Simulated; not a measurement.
Charge is removed step by step from the 6d5/2 level of Og, starting from [Rn] 5f14 6d(3/2: 4, 5/2: 6) 7s2 7p6. Method: Dirac Kohn-Sham, PBE, spin-unpolarised, spherical densities, point nucleus; computed with a radial shooting solver on a logarithmic mesh with Libxc functionals.

[
 {"removed (e)": "0", "E - E(0) (eV)": "0.000", "eigenvalue (eV)": "-32.034", "E minus straight line (eV)": "0.000"},
 {"removed (e)": "0.25", "E - E(0) (eV)": "8.359", "eigenvalue (eV)": "-34.859", "E minus straight line (eV)": "-1.103"},
 {"removed (e)": "0.5", "E - E(0) (eV)": "17.438", "eigenvalue (eV)": "-37.788", "E minus straight line (eV)": "-1.487"},
 {"removed (e)": "0.75", "E - E(0) (eV)": "27.261", "eigenvalue (eV)": "-40.808", "E minus straight line (eV)": "-1.126"},
 {"removed (e)": "1", "E - E(0) (eV)": "37.849", "eigenvalue (eV)": "-43.911", "E minus straight line (eV)": "0.000"}
]

Removing the whole electron costs 37.849 eV by Delta-SCF, against 32.034 eV from minus the eigenvalue at the starting occupation. Slater's transition state (half an electron removed) gives 37.788 eV. Integrating minus the eigenvalue over the occupation (Janak's theorem) gives 37.849 eV. The mean slope of the eigenvalue, de/dn, is 11.9 eV per electron.

Run times: 5 timed runs behind this took 0.24 to 0.28 s of wall time each (median 0.25 s), on one thread (processor not recorded).
